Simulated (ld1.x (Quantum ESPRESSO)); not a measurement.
**Yb (Z = 70): TM pseudisation with PBE, scalar-relativistic reference atom.**

- Element: ytterbium (Yb)
- Generator: ld1.x (Quantum ESPRESSO) 7.5
- Type: norm-conserving Troullier–Martins (Kleinman–Bylander form)
- Functional: PBE
- Relativity: scalar-relativistic
- Frozen core: [Kr] 4d10
- Valence charge: 24
- Reference configuration: 4f14 5s2 5p6 5d0 6s0 6p0 (charge +2)
- Partial waves: 5p (bound): rc 2.30 bohr; 5d (bound, empty): rc 1.80 bohr; 4f (bound): rc 0.90 bohr; 5s (bound): rc 2.10 bohr
- Local potential: the s channel
- Core correction: none

All-electron outer shells of the reference configuration (PBE, scalar-relativistic, ld1.x):

| shell | level (eV) | outermost node (bohr) | outermost maximum (bohr) |
| --- | --- | --- | --- |
| 4p | -352.82 | 0.26 | 0.48 |
| 4d | -192.52 | 0.24 | 0.49 |
| 5s | -69.72 | 0.58 | 1.07 |
| 5p | -42.15 | 0.62 | 1.24 |
| 4f | -17.63 | – | 0.49 |
| 6s | -15.26 | 1.45 | 2.90 |
| 5d | -13.38 | 0.70 | 1.85 |
| 6p | -10.45 | 1.75 | 3.58 |

(1) Does this generation succeed?

Answers

(1) No. ld1.x (Quantum ESPRESSO) 7.5 stopped with "run_pseudo: Errors in PS-KS equation": the pseudo-atom solver did not find the valence states with the expected number of nodes, which is the usual sign of a ghost state. Before that it printed "Warning: n=4, l=3 expected 0 nodes, found 1".

Cost: the run behind this lasted 0.82 s of wall time on one thread (processor not recorded).
